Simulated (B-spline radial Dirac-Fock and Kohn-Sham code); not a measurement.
No²⁺ 5p3/2: cross section and angular parameters

System: the No²⁺ ion in the configuration 1s2 2s2 2p6 3s2 3p6 3d10 4s2 4p6 4d10 4f14 5s2 5p6 5d10 5f14 6s2 6p6; threshold 302.6 eV (orbital energy of the model). Calculated with a radial atomic solver, using Dirac-Hartree-Slater photoionisation with a Latter tail; cross sections with all multipoles, angular parameters from the dipole term and its interference with E2.

Input of the calculation (task.json; shells as n, l, electrons):

```json
{"items": [{
  "Z": 102,
  "q": 2,
  "cfg": [[1, 0, 2], [2, 0, 2], [2, 1, 6], [3, 0, 2], [3, 1, 6], [3, 2, 10], [4, 0, 2], [4, 1, 6], [4, 2, 10], [4, 3, 14], [5, 0, 2], [5, 1, 6], [5, 2, 10], [5, 3, 14], [6, 0, 2], [6, 1, 6]],
  "A": 259,
  "rrms": 5.8989,
  "do": "xps",
  "hv": [60, 89.0, 91.3, 106.0, 114.0, 131.0, 134.0, 150, 168.0, 200, 215.0, 231.0, 355.0, 600, 668.0, 675.0, 931.0, 1000, 1810.0, 2330.0, 2350.0, 2940.0, 5414.7, 6880.0, 8047.8, 8160.0, 9900.0, 12000, 14000.0]
}]}
```

Command: `python xray2_run.py task.json out`

```
hν (eV)  σ (kb)       β       γ       δ
    355     225  -0.707   0.066   0.011
    600     129  -0.029  -0.050   0.080
    668     115   0.134   0.022   0.076
    675     113   0.149   0.030   0.076
    931    78.0   0.568   0.241   0.053
   1000    71.4   0.646   0.278   0.047
   1810    30.6   1.148   0.368   0.004
   2330    20.7   1.298   0.298  -0.006
   2350    20.4   1.303   0.295  -0.006
   2940    14.0   1.413   0.200  -0.009
 5414.7    4.66   1.630  -0.037   0.002
   6880    2.92   1.687  -0.047   0.011
 8047.8    2.12   1.718  -0.011   0.018
   8160       ?       ?       ?       ?
   9900    1.37   1.749   0.097   0.027
  12000   0.903   1.771   0.262   0.035
  14000   0.639   1.783   0.442   0.041
```

Question: Give the values at 8160 eV.

Answer: σ = 2.06 kb, β = 1.720, γ = -0.006, δ = 0.019.
